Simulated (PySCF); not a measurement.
C$_{4}$H$_{10}$O, singlet, geometry from GFN2-xTB. Base run: PBE0/6-31G* (PySCF).

Here is a job for PySCF.
```python
from pyscf import gto, scf, dft

mol = gto.Mole()
mol.atom = '''
    C    -2.50952667   -0.11271046    0.13381353
    C    -1.18241311   -0.05565564   -0.61255972
    C     0.00006199    0.00132060    0.34916149
    C     1.33492427    0.05877013   -0.38525329
    O     2.37065623    0.10911372    0.57317068
    H    -2.55146089   -0.99462734    0.76884867
    H    -3.34093224   -0.15286017   -0.56605456
    H    -2.63091770    0.76660652    0.76220143
    H    -1.16625082    0.82520369   -1.25876653
    H    -1.08678075   -0.93632417   -1.25211817
    H    -0.07888728    0.88179725    0.98877387
    H     0.00049772   -0.87784502    0.99541510
    H     1.36587285    0.94922887   -1.03103334
    H     1.44614708   -0.83012390   -1.02431772
    H     3.21918334    0.14568675    0.12071370
'''
mol.basis = '6-31g*'
mol.verbose = 3
mol.build()

mf = dft.RKS(mol)
mf.xc = 'pbe0'
mf.kernel()
```

Each row names what was changed in the base input (with any setting that the change needs).

```
change                      E (Eh)  HOMO (eV)  HOMO-LUMO gap (eV)  dipole (D)  core-seconds (rough)                outcome
----------------------  ----------  ---------  ------------------  ----------  --------------------  ---------------------
base                    -233.37576      -7.36                9.98        1.52                     6              converged
functional = b3lyp      -233.65599      -7.05                9.26        1.49                     6              converged
functional = tpssh      -233.66707      -6.43                8.66        1.49                    10              converged
functional = b97m_v              -          -                   -           -                     -  cut at the time limit
functional = bp86       -233.64128      -5.66                7.25        1.43                     6              converged
functional = r2scan              ?          ?                   ?        1.49                    10              converged
functional = wb97x      -233.59509      -9.89               14.88        1.54                    10              converged
functional = b97-1               ?          ?                   ?        1.49                     6              converged
functional = pw91,pw91  -233.54130      -5.59                7.03        1.42                     7              converged
functional = hse06               ?          ?                   ?        1.51                    20              converged
functional = blyp       -233.52248      -5.42                6.93        1.40                     6              converged
functional = hf         -232.14260     -11.81               18.01        1.70                     1              converged
functional = pw6b95     -233.93337      -7.51               10.13        1.51                     9              converged
```

### Question
Fill in the missing entries.

### Answer

- functional = r2scan, E (Eh): -233.50330
- functional = r2scan, HOMO (eV): -6.00
- functional = r2scan, HOMO-LUMO gap (eV): 8.23
- functional = b97-1, E (Eh): -233.57655
- functional = b97-1, HOMO (eV): -7.04
- functional = b97-1, HOMO-LUMO gap (eV): 9.54
- functional = hse06, E (Eh): -233.39495
- functional = hse06, HOMO (eV): -6.95
- functional = hse06, HOMO-LUMO gap (eV): 9.17

Total energies compare only within one method and basis.
